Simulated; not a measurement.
A nudged elastic band was laid between two geometries of BF3H2O (7 atoms, charge 0, multiplicity 1).

Method: RKS revPBE-D4/def2-SVP.

```
movable images  : 7
climbing image  : yes
spring          : 5.0 eV/Å²
optimiser       : quadratic models (default)
start path      : through a guess of the saddle point
force threshold : 0.05 eV/Å
iteration limit : 60
end points      : relaxed
```

First end point:

```xyz
7
Properties=species:S:1:pos:R:3
B 0.042 0.033 0.073
F -0.062 0.545 1.336
F 1.195 0.255 -0.593
F -1.110 -0.014 -0.660
O 0.171 -1.763 0.508
H -0.667 -2.139 0.170
H 0.072 -1.770 1.482
```

Last end point:

```xyz
7
Properties=species:S:1:pos:R:3
B 0.046 -0.450 -0.447
F -0.048 -0.014 2.191
F 1.168 0.249 -0.585
F -1.105 0.034 -0.928
O 0.110 -1.700 0.131
H -0.764 -2.133 0.121
H 0.234 -0.839 1.831
```

(1) What changes between the two ends?

(2) What energy profile does the band end with?

(3) What is the geometry of the highest image?

(4) What are the harmonic wavenumbers there?

Results:

(1) Bonds broken: B1–F2, O5–H7. Bonds formed: F2–H7. BF3H2O becomes BF2HO + FH.

(2) The forces met the threshold. The highest image is number 4 of 0 to 8, 0.88 eV above the first end and 0.43 eV above the last; the last end lies 0.44 eV above the first. A vibrational analysis at the climbing image gives one clearly imaginary mode, 800i cm⁻¹: a first-order saddle point. The orbitals stay closed-shell, which can raise the energy where a bond breaks towards radicals; this wasn't checked here.

| image | path coordinate (Å) | energy (eV) | B1–F2 (Å) | O5–H7 (Å) | F2–H7 (Å) |
| --- | --- | --- | --- | --- | --- |
| 0 | 0.00 | 0.00 | 1.37 | 0.98 | 2.32 |
| 1 | 0.26 | 0.05 | 1.38 | 0.98 | 1.99 |
| 2 | 0.51 | 0.23 | 1.43 | 1.00 | 1.67 |
| 3 | 0.77 | 0.62 | 1.53 | 1.10 | 1.38 |
| 4 | 1.02 | 0.88 | 1.69 | 1.29 | 1.13 |
| 5 | 1.29 | 0.71 | 1.92 | 1.54 | 1.00 |
| 6 | 1.55 | 0.53 | 2.20 | 1.75 | 0.96 |
| 7 | 1.82 | 0.46 | 2.46 | 1.89 | 0.94 |
| 8 | 2.08 | 0.44 | 2.68 | 1.91 | 0.94 |

(3) 
```xyz
7
Properties=species:S:1:pos:R:3
B 0.054 -0.280 -0.065
F -0.028 0.080 1.585
F 1.185 0.263 -0.539
F -1.130 0.051 -0.626
O 0.169 -1.725 0.362
H -0.655 -2.202 0.142
H 0.048 -1.041 1.455
```

(4) 800i, 269, 355, 383, 442, 489, 631, 754, 918, 1012, 1197, 1244, 1405, 1952, 3708 cm⁻¹.

The run took 3 min on 1 thread of Intel(R) Xeon(R) Platinum 8259CL CPU @ 2.50GHz (Skylake/Cascade Lake), with other jobs on the host, peak memory 0.16 GiB.
